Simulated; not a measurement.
Gas-phase electronic energies from the program, PBE0-D4/def2-TZVP geometries. CBS: MP2 limit from def2 TZ/QZ plus the TZ coupled-cluster correction, frozen cores. Functionals use def2-TZVPP. B3LYP here is the variant with VWN-RPA as its local correlation; programs differ in this. Elements past krypton have def2 core potentials. For Zr outer-core shells are correlated without core-valence functions, which leaves a few kJ/mol of doubt a bond. Each species was taken in one conformer, which may not be the lowest.

Consider the redistribution: `[OH][Zr]([OH])([OH])[F]` + `C[SiH2]C(F)S` → `[CH3][Zr]([OH])([OH])[OH]` + `F[SiH2]C(F)S`.

| level | ΔE (kJ/mol) | difference from CCSD(T)/CBS |
| --- | --- | --- |
| PBE-D4 | 101.9 | 12.9 |
| r2SCAN-D4 | 98.3 | 9.3 |
| PBE0-D4 | 99.7 | 10.7 |
| B3LYP-D4 | 95.2 | 6.2 |
| ωB97X-V | 100.9 | 11.9 |
| ωB97M-V | 96.0 | 7.0 |
| B2PLYP | 93.0 | 4.0 |
| PBE | 100.4 | 11.4 |
| r2SCAN | 97.9 | 8.9 |
| PBE0 | 98.4 | 9.4 |
| B3LYP | 92.8 | 3.8 |
| HF/def2-TZVPP | 88.1 | -0.9 |
| MP2/def2-TZVPP | 91.0 | 2.0 |
| SCS-MP2/def2-TZVPP | 89.6 | 0.6 |
| CCSD/def2-TZVPP | 89.1 | 0.1 |
| CCSD(T)/def2-TZVPP | 90.4 | 1.4 |
| HF/def2-QZVPP | 87.0 | -2.0 |
| MP2/def2-QZVPP | 89.8 | 0.8 |
| SCS-MP2/def2-QZVPP | 88.5 | -0.5 |
| HF/CBS(def2) | 86.8 | -2.2 |
| MP2/CBS(def2) | 89.6 | 0.6 |
| CCSD/CBS(def2) | 87.7 | -1.3 |
| CCSD(T)/CBS | 89.0 | 0 |

Largest T1 diagnostic among the species: 0.017.

CCSD(T)/CBS has its own doubt, a few kJ/mol and more with outer-core shells, so smaller differences from it don't rank the levels.

Wall times of runs on species here (8 to 12 atoms): PBE-D4/def2-TZVPP single point (4 runs), 1.7 to 3.1 s each; r2SCAN-D4/def2-TZVPP single point (4 runs), 2.9 to 6 s each; MP2/def2-QZVPP single point (4 runs), 11 to 23 s each; PBE0-D4/def2-TZVP vibrational analysis (3 runs), 80 s to 3.7 min each. They ran on 4 threads of various Arm Neoverse and Intel Xeon processors (where recorded). Some hosts were shared, so the times are rough. The program was a development build.
